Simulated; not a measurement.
Nudged elastic band run: H$_{4}$MgSiTe

input.yaml

```yaml
crystal:
  periodic: [false, false, false]
  atoms:
    - { symbol: Si, position_ang: [-1.272181, 0.938326, -0.385878] }
    - { symbol: Mg, position_ang: [0.818719, -0.297607, 0.485191] }
    - { symbol: Te, position_ang: [2.973622, -1.555832, 1.401438] }
    - { symbol: H, position_ang: [-2.385181, -0.001639, -0.742234] }
    - { symbol: H, position_ang: [-0.993111, 1.748132, -1.616732] }
    - { symbol: H, position_ang: [-1.833643, 1.891286, 0.627428] }
    - { symbol: H, position_ang: [2.691774, -2.722665, 0.230798] }
basis:
  gaussian: { orbitals: def2-SVP }
hamiltonian:
  xc: b3lyp
neb:
  order_check: false
  images: 7
  f_tol: 0.05
  max_iterations: 39
  final_atoms:
    - { symbol: Si, position_ang: [-1.28333989, 0.90560259, -0.42356756] }
    - { symbol: Mg, position_ang: [0.65775535, -0.75169219, -0.03730215] }
    - { symbol: Te, position_ang: [2.64682044, -2.47210027, 0.34758891] }
    - { symbol: H, position_ang: [-2.57339574, 0.21457916, -0.75171791] }
    - { symbol: H, position_ang: [-1.01613374, 1.8571649, -1.55139046] }
    - { symbol: H, position_ang: [-1.55399016, 1.74981243, 0.78618617] }
    - { symbol: H, position_ang: [3.12228275, -1.50336561, 1.630214] }
  initial_path:
    images:
      - { positions_ang: [[-1.272181, 0.938326, -0.385878], [0.818719, -0.297607, 0.485191], [2.973622, -1.555832, 1.401438], [-2.385181, -0.001639, -0.742234], [-0.993111, 1.748132, -1.616732], [-1.833643, 1.891286, 0.627428], [2.691774, -2.722665, 0.230798]] }
      - { positions_ang: [[-1.22708507, 0.88993648, -0.35283197], [0.68858493, -0.43444825, 0.63043826], [2.88378888, -1.67995227, 1.35213333], [-2.39322099, 0.02959328, -0.6842665], [-0.87947723, 1.56189342, -1.61394075], [-1.72714034, 1.93959037, 0.54001598], [2.65454881, -2.30661203, 0.12846264]] }
      - { positions_ang: [[-1.18198913, 0.84154697, -0.31978593], [0.55845087, -0.57128951, 0.77568553], [2.79395576, -1.80407254, 1.30282867], [-2.40126097, 0.06082555, -0.626299], [-0.76584345, 1.37565483, -1.6111495], [-1.62063768, 1.98789475, 0.45260395], [2.61732361, -1.89055905, 0.02612727]] }
      - { positions_ang: [[-1.1368932, 0.79315745, -0.2867399], [0.4283168, -0.70813076, 0.92093279], [2.70412264, -1.92819281, 1.253524], [-2.40930096, 0.09205783, -0.56833149], [-0.65220968, 1.18941625, -1.60835825], [-1.51413503, 2.03619912, 0.36519193], [2.58009842, -1.47450608, -0.07620809]] }
      - { positions_ang: [[-1.09179726, 0.74476794, -0.25369386], [0.29818273, -0.84497201, 1.06618006], [2.61428952, -2.05231309, 1.20421934], [-2.41734094, 0.1232901, -0.51036399], [-0.5385759, 1.00317767, -1.605567], [-1.40763237, 2.0845035, 0.27777991], [2.54287322, -1.05845311, -0.17854345]] }
      - { positions_ang: [[-1.13968292, 0.7849766, -0.29616229], [0.38807589, -0.82165206, 0.79030951], [2.62242225, -2.15725988, 0.99006173], [-2.45635464, 0.14611237, -0.57070247], [-0.65796536, 1.21667448, -1.59202286], [-1.44422182, 2.00083073, 0.40488147], [2.6877256, -1.16968123, 0.27364591]] }
      - { positions_ang: [[-1.18756858, 0.82518526, -0.33863071], [0.47796904, -0.7983321, 0.51443895], [2.63055498, -2.26220668, 0.77590413], [-2.49536834, 0.16893463, -0.63104095], [-0.77735482, 1.43017128, -1.57847873], [-1.48081127, 1.91715796, 0.53198304], [2.83257799, -1.28090936, 0.72583527]] }
      - { positions_ang: [[-1.23545424, 0.86539392, -0.38109914], [0.5678622, -0.77501214, 0.2385684], [2.63868771, -2.36715347, 0.56174652], [-2.53438204, 0.1917569, -0.69137943], [-0.89674428, 1.64366809, -1.56493459], [-1.51740071, 1.83348519, 0.6590846], [2.97743037, -1.39213749, 1.17802464]] }
      - { positions_ang: [[-1.28333989, 0.90560259, -0.42356756], [0.65775535, -0.75169219, -0.03730215], [2.64682044, -2.47210027, 0.34758891], [-2.57339574, 0.21457916, -0.75171791], [-1.01613374, 1.8571649, -1.55139046], [-1.55399016, 1.74981243, 0.78618617], [3.12228275, -1.50336561, 1.630214]] }
```

Run as:

```bash
$ dft run input.yaml --threads 1 --pin off --max-ram 2048MiB --backend cpu --events-out ev --progress --plain --runs-dir out
```

Output, in part (warnings, iteration lines, the closing report on the highest movable image, with atoms numbered from 0):

```
NEB end point (image 0): max|allowed force component| = 7.182e-3 eV/Å (the criterion of neb.relax_end_points is 1.000e-2)
NEB end point (image 8): max|allowed force component| = 7.317e-3 eV/Å (the criterion of neb.relax_end_points is 1.000e-2)
NEB iter   1: max|band force component| = 5.726e1 eV/Å  barrier→ = 11.9200 eV  barrier← = 11.9200 eV  Δτ_max = 0.1999 Å  (218 SCF iters)
NEB iter   2: max|band force component| = 2.685e1 eV/Å  barrier→ = 4.9325 eV  barrier← = 4.9325 eV  Δτ_max = 0.2000 Å  (214 SCF iters)
NEB iter   3: max|band force component| = 1.255e1 eV/Å  barrier→ = 1.9405 eV  barrier← = 1.9405 eV  Δτ_max = 0.1963 Å  (203 SCF iters)
NEB iter   4: max|band force component| = 5.331e0 eV/Å  barrier→ = 0.5858 eV  barrier← = 0.5858 eV  Δτ_max = 0.1987 Å  (197 SCF iters)
NEB iter   5: max|band force component| = 2.127e0 eV/Å  barrier→ = 0.1683 eV  barrier← = 0.1683 eV  Δτ_max = 0.2000 Å  (199 SCF iters)
NEB iter   6: max|band force component| = 3.017e-1 eV/Å  barrier→ = 0.0751 eV  barrier← = 0.0751 eV  CI = image 6  Δτ_max = 0.1977 Å  (196 SCF iters)
NEB iter   7: max|band force component| = 3.108e-1 eV/Å  barrier→ = 0.0203 eV  barrier← = 0.0202 eV  CI = image 6  Δτ_max = 0.1489 Å  (202 SCF iters)
NEB iter   8: max|band force component| = 1.132e-1 eV/Å  barrier→ = 0.0144 eV  barrier← = 0.0144 eV  CI = image 6  Δτ_max = 0.0820 Å  (197 SCF iters)
NEB iter   9: max|band force component| = 4.036e-2 eV/Å  barrier→ = 0.0066 eV  barrier← = 0.0066 eV  CI = image 6  Δτ_max = 0.1915 Å  (193 SCF iters)
NEB iter  10: max|band force component| = 1.119e0 eV/Å  barrier→ = 0.0024 eV  barrier← = 0.0023 eV  CI = image 7  Δτ_max = 0.0958 Å  (27 SCF iters)
NEB iter  11: max|band force component| = 9.456e-2 eV/Å  barrier→ = 0.0016 eV  barrier← = 0.0015 eV  CI = image 5  Δτ_max = 0.0425 Å  (199 SCF iters)
NEB iter  12: max|band force component| = 1.080e-1 eV/Å  barrier→ = 0.0004 eV  barrier← = 0.0004 eV  CI = image 4  Δτ_max = 0.0480 Å  (186 SCF iters)
NEB iter  13: max|band force component| = 5.580e-2 eV/Å  barrier→ = 0.0003 eV  barrier← = 0.0002 eV  CI = image 5  Δτ_max = 0.0225 Å  (178 SCF iters)
NEB iter  14: max|band force component| = 6.498e-3 eV/Å  barrier→ = 0.0000 eV  barrier← = -0.0000 eV  CI = image 5  Δτ_max = 0.0000 Å  (334 SCF iters)
Total energy: -20680.41054480 eV, -759.9910698355 hartree
Atom 0 at    -1.327725     0.848786    -0.401226 Å, force    -0.000548     0.000095    -0.001635 eV/Å
Atom 1 at     0.544778    -0.721308     0.428614 Å, force     0.001884    -0.000042    -0.003607 eV/Å
Atom 2 at     2.465769    -2.353910     1.271534 Å, force     0.005415     0.006531    -0.002840 eV/Å
Atom 3 at    -2.659673     0.162324    -0.466537 Å, force    -0.000541    -0.000037     0.000679 eV/Å
Atom 4 at    -1.058971     1.377128    -1.778914 Å, force    -0.000051    -0.000395     0.000268 eV/Å
Atom 5 at    -1.513039     2.046700     0.481364 Å, force     0.000316    -0.000017     0.002180 eV/Å
Atom 6 at     3.548859    -1.359719     0.465177 Å, force    -0.006474    -0.006136     0.004953 eV/Å
Dipole moment:    -0.054676     0.054914    -0.022817 e Å
```

It converged. The band force fell under the threshold earlier too, but the program's further tests of the path sent the band on. The highest image is an end point: on this band no image between the ends rises above it.

Final band:

```tsv
image	path coordinate (Å)	energy (kcal/mol)
0	0.00	0.0
1	0.46	0.0
2	0.91	0.0
3	1.37	0.0
4	1.82	0.0
5	2.28	0.0
6	2.70	0.0
7	3.13	0.0
8	3.56	0.0
```

The run took 12 min on 1 thread of Intel(R) Xeon(R) Processor @ 2.50GHz (Skylake/Cascade Lake), with other jobs on the host, peak memory 0.18 GiB.
